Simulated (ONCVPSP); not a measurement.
## Pseudopotential generation for lawrencium (Lr): ONCV, PBE, scalar-relativistic.

lawrencium, optimised norm-conserving Vanderbilt (ONCV), made with ONCVPSP 4.0.1 (PBE, scalar-relativistic). Core [Xe] 4f14 5d10, reference 5f14 6s2 6p6 7s1 7p2. Waves: 6s+7s: rc 2.00 bohr, ncon 4, nbas 8, qcut 6.1 1/bohr, 2 projectors; 6p+7p: rc 2.90 bohr, ncon 3, nbas 7, qcut 5.7 1/bohr, 2 projectors; d scattering state at 0.05 Ha: rc 3.05 bohr, ncon 5, nbas 8, qcut 2.9 1/bohr, 1 projector; 5f: rc 1.30 bohr, ncon 4, nbas 9, qcut 12.8 1/bohr, 2 projectors, debl 3.8 Ha. Local part: polynomial inside 1.05 bohr (lpopt 5, dvloc0 1 Ha). Core correction: none.

In the d channel the program set the typed energies aside and used -0.156 Ha.

Poles of the logarithmic derivatives, all-electron (AE) and pseudo (PS). Narrow ghost or core levels that the grid stepped over were put in at their known energies. s: poles at -2.6, 4.1 (AE) and -2.6, 4.0 (PS) Ha. p: poles at -1.2, 1.6 (AE) and -1.2, -0.7, 1.6 (PS) Ha. d: poles at 0.1, 2.7 (AE) and 0.1, 1.2, 3.1 (PS) Ha. f: poles at 0.6 (AE) and 0.6 (PS) Ha. Test radii: s 2.03, p 2.95, d 3.09, f 1.32 bohr.

- Cutoffs needed: 68 Ha and 75 Ha (the cutoffs (Ha) at which the residual kinetic energy of the hardest occupied pseudo-wave falls to 1 and 0.1 mHa per electron)
- Ghost test: ghosts flagged at negative energy: s at -179.3 eV, p at -18.3 eV; GHOST(+) flagged for d at 33.4 eV; a true bound ghost makes a file unfit for plane-wave use
- Largest excitation error: -8.9 meV (all-electron minus pseudo) for 5f14 6s2 6p6 7s1 7p0, out of 4 test configurations

Run time: the ONCVPSP run behind this took 8.9 s of wall time on one thread (processor not recorded).
